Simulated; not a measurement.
The terbium ion Tb2+, 63 electrons, occupied as [Kr] 4d10 4f9 5s1.5 5p6 5d0.5 (fractional occupations, a model configuration).

Calculated with a radial shooting solver on a logarithmic mesh with Libxc functionals: scalar-relativistic Kohn-Sham, LDA (Slater exchange, Perdew-Wang correlation), spin-polarised, spherical densities, finite nucleus; open shells are filled with parallel spins first (spin-orbit coupling, left out, can overturn this in heavy ions); Fermi nuclear charge, rms radius 5.06 fm.

Energy parts (eV):
| part | energy |
|---|---|
| total | -318344.28 |
| kinetic | 342490.44 |
| electron-nucleus | -777174.82 |
| Hartree | 123086.54 |
| exchange-correlation | -6746.45 |

Orbitals (lengths in bohr, moments of r in powers of bohr; r(max) is where P^2 peaks; r(90%) holds 90 % of the orbital's charge):
orbital  occ.  eigenvalue (eV)      <r>   r(max)      <r^2>  r(90%)
1s up       1        -51819.27  0.02152  0.01366  0.0006325  0.0390
1s down     1        -51819.21  0.02152  0.01366  0.0006325  0.0390
2s up       1        -8604.323  0.09157  0.07757   0.009902   0.142
2s down     1        -8604.195  0.09156  0.07757   0.009901   0.142
2p up       3        -7651.847  0.08091  0.06281   0.007992   0.132
2p down     3        -7651.743  0.08091  0.06281   0.007991   0.132
3s up       1        -1920.541   0.2397   0.2200    0.06565   0.351
3s down     1        -1918.569   0.2396   0.2199    0.06558   0.351
3p up       3        -1626.687   0.2383   0.2160    0.06584   0.357
3p down     3        -1624.729   0.2382   0.2159    0.06575   0.356
3d up       5        -1242.459   0.2167   0.1763    0.05517   0.338
3d down     5        -1240.918   0.2165   0.1763    0.05507   0.337
4s up       1        -394.0046   0.5420   0.5049     0.3317   0.779
4s down     1        -389.7394   0.5420   0.5048     0.3317   0.779
4p up       3        -297.2027   0.5742   0.5272     0.3752   0.836
4p down     3        -292.9733   0.5743   0.5270     0.3753   0.836
4d up       5        -164.2305   0.6242   0.5469     0.4525   0.939
4d down     5        -160.0505   0.6248   0.5468     0.4535   0.940
5s up       1         -64.4033    1.313    1.175      1.939    1.89
5s down   0.5         -61.7155    1.327    1.183      1.983    1.92
5p up       3         -41.2195    1.538    1.336      2.685    2.26
5p down     3         -39.0599    1.564    1.351      2.778    2.30
4f up       7         -20.4707   0.8676   0.5543      1.001    1.50
4f down     2         -16.6940   0.9049   0.5563      1.118    1.60
6s up       0         -15.2018    3.321    2.996      12.33    4.75
5d up     0.5         -15.1043    2.364    1.892      6.515    3.63
6s down     0         -14.5585    3.392    3.050      12.87    4.86
5d down     0         -13.9898    2.458    1.956      7.063    3.79
6p up       0         -10.6335    4.079    3.675      18.64    5.87
6p down     0         -10.1716    4.195    3.773      19.74    6.04
6d up       0          -5.5353    6.360    5.854      45.75    9.22
6d down     0          -5.3390    6.592    6.096      49.14    9.55
5f up       0          -4.1340    6.754    5.786      52.05    10.1
5f down     0          -4.0147    7.058    6.100      56.62    10.5

The highest occupied level is 5d up at -15.104 eV. The configuration is held as typed, so some empty levels lie below it. The electron density at the nucleus is 7.171e+05 e/bohr^3 (large components only).

Time and hardware: the run behind this needed 0.32 s on one thread (processor not recorded).
